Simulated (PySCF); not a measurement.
Correlation energy of Rn (radon, neutral)

[Rn], closed-shell 1S. Calculation: PySCF 2.14, in aug-cc-pVQZ-DK3 (10s9p7d4f2g, 118 functions); the spin-free X2C one-electron Hamiltonian (Gaussian nucleus). Frozen: [Xe] 4f14 5d10; 8 electrons correlated.

```
  level  correlation energy (mhartree)
   CCSD                        -162.38
    (T)                          -5.69
CCSD(T)                        -168.07
```

Diagnostics: T1 = 0.0036, D1 = 0.0085, largest double amplitude 0.026.

Cost of the coupled-cluster step: roughly 5 core-seconds, for 8 correlated electrons.
